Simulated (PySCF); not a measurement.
**Level dependence for `CC(C)CBr`, C₄H₉Br**

Geometry (Å), atoms numbered from 1 in this order:
```xyz
14

C    -1.1521   -0.8793   -0.0312
C     0.1004   -0.1013    0.3476
C    -0.1986    1.3857    0.5274
C     1.2121   -0.2552   -0.6781
Br    1.8736   -2.0814   -0.8319
H    -1.9301   -0.7681    0.7390
H    -1.5682   -0.5108   -0.9838
H    -0.9367   -1.9514   -0.1480
H     0.4817   -0.4955    1.3063
H    -0.9755    1.5355    1.2924
H    -0.5671    1.8325   -0.4109
H     0.6946    1.9476    0.8416
H     0.8751    0.0286   -1.6858
H     2.0896    0.3501   -0.4153
```

Two-component X2C with spin–orbit coupling, PySCF, PBE0-D3(BJ)/def2-SVP geometry. At PBE0/pcSseg-1 (x2c-TZVPall-2c with free s on Br), spin–orbit X2C: σ(Br, atom 5), ppm = 2666; σ(C4), ppm = 143.1; Vzz(Br, atom 5), au = 7.725.

How do these values move with PBE/pcJ-1 (dyall-v2z on Br), spin–orbit X2C; B3LYP/pcJ-1 (dyall-v2z on Br), spin–orbit X2C; BHandHLYP/pcJ-1 (dyall-v2z on Br), spin–orbit X2C; KT2/pcJ-1 (dyall-v2z on Br), spin–orbit X2C; PBE0/pcJ-1 (dyall-v2z on Br), spin–orbit X2C?

Results:


```tsv
level	σ(Br, atom 5), ppm	σ(C4), ppm	Vzz(Br, atom 5), au	basis functions
PBE/pcJ-1 (dyall-v2z on Br), spin–orbit X2C	2583	137.8	7.935	281
B3LYP/pcJ-1 (dyall-v2z on Br), spin–orbit X2C	2620	138.4	8.033	281
BHandHLYP/pcJ-1 (dyall-v2z on Br), spin–orbit X2C	2723	145.6	7.983	281
KT2/pcJ-1 (dyall-v2z on Br), spin–orbit X2C	2630	145.6	7.633	281
PBE0/pcJ-1 (dyall-v2z on Br), spin–orbit X2C	2677	144.0	7.928	281
```

σ(Br, atom 5), ppm: from 2583 (PBE/pcJ-1 (dyall-v2z on Br), spin–orbit X2C) to 2723 (BHandHLYP/pcJ-1 (dyall-v2z on Br), spin–orbit X2C). σ(C4), ppm: from 137.8 (PBE/pcJ-1 (dyall-v2z on Br), spin–orbit X2C) to 145.6 (BHandHLYP/pcJ-1 (dyall-v2z on Br), spin–orbit X2C). Vzz(Br, atom 5), au: from 7.633 (KT2/pcJ-1 (dyall-v2z on Br), spin–orbit X2C) to 8.033 (B3LYP/pcJ-1 (dyall-v2z on Br), spin–orbit X2C).

Cost: 6 timed runs behind this (inputs of 14 atoms) took 75 s to 4.1 min of wall time each (median 2.7 min), on one thread of various Arm Neoverse and Intel Xeon processors. Among them: PBE/pcJ-1 Br:dyall-v2z NMR shielding, 75 s; KT2/pcJ-1 Br:dyall-v2z NMR shielding, 93 s; B3LYP/pcJ-1 Br:dyall-v2z NMR shielding, 3.8 min; BHandHLYP/pcJ-1 Br:dyall-v2z NMR shielding, 4.1 min; PBE0/pcJ-1 Br:dyall-v2z NMR shielding, 4.1 min. The times give a sense of scale, and aren't a controlled comparison. The hosts were shared, so the times are rough.
